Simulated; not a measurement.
Input (wB97X-V/def2-TZVP):

Input:
```yaml
crystal:
  periodic: [false, false, false]
  atoms:
    - {symbol: Ga, position_ang: [-0.00000000, -0.00000000, -0.05278277]}
    - {symbol: H, position_ang: [0.00000000, 0.00000000, 1.63626580]}
basis:
  gaussian:
    orbitals: def2-TZVP
hamiltonian:
  xc: {name: wB97X-V}
relax: {f_tol: 0.003, max_steps: 100}
```

End of the output:

```
reference -52388.26538131 eV, -1925.2332427214 hartree; 16, 16 occupied and 38, 38 virtual orbitals, 447 factors
relax step   3: F+E_penalty+E_count = -52388.26538263 eV  Δ(F+E_penalty+E_count) = -1.568e-6 eV  max|allowed force component| = 2.756e-5 eV/Å  Δτ_max = 0.0003 Å  (19 SCF iters, accepted)
integrals: 0.01 GiB planned
447 factors; their error is unknown
integrals: 0.05 GiB planned
110 factors; integrals over basis functions are off by at most 2.3e-5 eV
mean field: 0.16 GiB planned
mean field evaluation 32: about -52388.2654 eV, gradient 7.9e-2 eV
mean field -52388.26538263 eV, -1925.2332427699 hartree, gradient 1.2e-5 eV, S^2 0.000000; 1 other end points of the search recorded, 0 dependent functions left out
the calculation of the forces begins
reference -52388.26538131 eV, -1925.2332427214 hartree; 16, 16 occupied and 38, 38 virtual orbitals, 447 factors
Total energy: -52388.26538131 eV, -1925.2332427214 hartree
Atom 0 at     0.000000    -0.000000    -0.043316 Å, force    -0.000000     0.000000     0.000028 eV/Å
Atom 1 at    -0.000000     0.000000     1.626799 Å, force    -0.000000     0.000000    -0.000028 eV/Å
Dipole moment:    -0.000000     0.000000    -0.063256 e Å
```
